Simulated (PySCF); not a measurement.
**Level dependence for 3-Iodopropyne, C$_{3}$H$_{3}$I**

Geometry:
| atom | x (Å) | y (Å) | z (Å) |
| --- | --- | --- | --- |
| C1 | 1.618 | 0.623 | 0.383 |
| C2 | 0.547 | 0.111 | 0.145 |
| C3 | -0.722 | -0.510 | -0.128 |
| I4 | -2.183 | 0.877 | -0.952 |
| H5 | 2.567 | 1.080 | 0.594 |
| H6 | -1.191 | -0.907 | 0.782 |
| H7 | -0.639 | -1.309 | -0.876 |

Two-component X2C with spin–orbit coupling, PySCF, PBE0-D3(BJ)/def2-SVP geometry. At PBE/pcSseg-1 (x2c-TZVPall-2c with free s on I), spin–orbit X2C: σ(I, atom 4), ppm = 4592; σ(C3), ppm = 202.7; Vzz(I, atom 4), au = 12.739.

**Question.** How do these values move with PBE0/pcJ-1 (dyall-v2z on I), spin–orbit X2C; PBE0/pcJ-2 (dyall-v3z on I), spin–orbit X2C; B3LYP/pcJ-1 (dyall-v2z on I), spin–orbit X2C; BHandHLYP/pcJ-1 (dyall-v2z on I), spin–orbit X2C; KT2/pcJ-1 (dyall-v2z on I), spin–orbit X2C; PBE/pcJ-1 (dyall-v2z on I), spin–orbit X2C?

**Answer.** 
```json
{"level": "PBE0/pcJ-1 (dyall-v2z on I), spin–orbit X2C", "σ(I, atom 4), ppm": "4823", "σ(C3), ppm": "209.3", "Vzz(I, atom 4), au": "12.981", "basis functions": "232"}
{"level": "PBE0/pcJ-2 (dyall-v3z on I), spin–orbit X2C", "σ(I, atom 4), ppm": "4816", "σ(C3), ppm": "207.2", "Vzz(I, atom 4), au": "12.748", "basis functions": "398"}
{"level": "B3LYP/pcJ-1 (dyall-v2z on I), spin–orbit X2C", "σ(I, atom 4), ppm": "4673", "σ(C3), ppm": "207.4", "Vzz(I, atom 4), au": "13.073", "basis functions": "232"}
{"level": "BHandHLYP/pcJ-1 (dyall-v2z on I), spin–orbit X2C", "σ(I, atom 4), ppm": "4913", "σ(C3), ppm": "216.0", "Vzz(I, atom 4), au": "13.251", "basis functions": "232"}
{"level": "KT2/pcJ-1 (dyall-v2z on I), spin–orbit X2C", "σ(I, atom 4), ppm": "4694", "σ(C3), ppm": "208.7", "Vzz(I, atom 4), au": "12.301", "basis functions": "232"}
{"level": "PBE/pcJ-1 (dyall-v2z on I), spin–orbit X2C", "σ(I, atom 4), ppm": "4610", "σ(C3), ppm": "203.2", "Vzz(I, atom 4), au": "12.776", "basis functions": "232"}
```

σ(I, atom 4), ppm: from 4592 (PBE/pcSseg-1 (x2c-TZVPall-2c with free s on I), spin–orbit X2C) to 4913 (BHandHLYP/pcJ-1 (dyall-v2z on I), spin–orbit X2C). σ(C3), ppm: from 202.7 (PBE/pcSseg-1 (x2c-TZVPall-2c with free s on I), spin–orbit X2C) to 216.0 (BHandHLYP/pcJ-1 (dyall-v2z on I), spin–orbit X2C). Vzz(I, atom 4), au: from 12.301 (KT2/pcJ-1 (dyall-v2z on I), spin–orbit X2C) to 13.251 (BHandHLYP/pcJ-1 (dyall-v2z on I), spin–orbit X2C).

Run times: 7 timed runs behind this (inputs of 7 atoms) took 23 s to 5.5 min of wall time each (median 66 s), on one thread of various Arm Neoverse and Intel Xeon processors. For example: KT2/pcJ-1 I:dyall-v2z NMR shielding, 23 s; PBE/pcJ-1 I:dyall-v2z NMR shielding, 40 s; B3LYP/pcJ-1 I:dyall-v2z NMR shielding, 66 s; BHandHLYP/pcJ-1 I:dyall-v2z NMR shielding, 77 s; PBE0/pcJ-1 I:dyall-v2z NMR shielding, 2.1 min; PBE0/pcJ-2 I:dyall-v3z NMR shielding, 5.5 min. This isn't a like-for-like benchmark. The hosts were shared with other jobs.
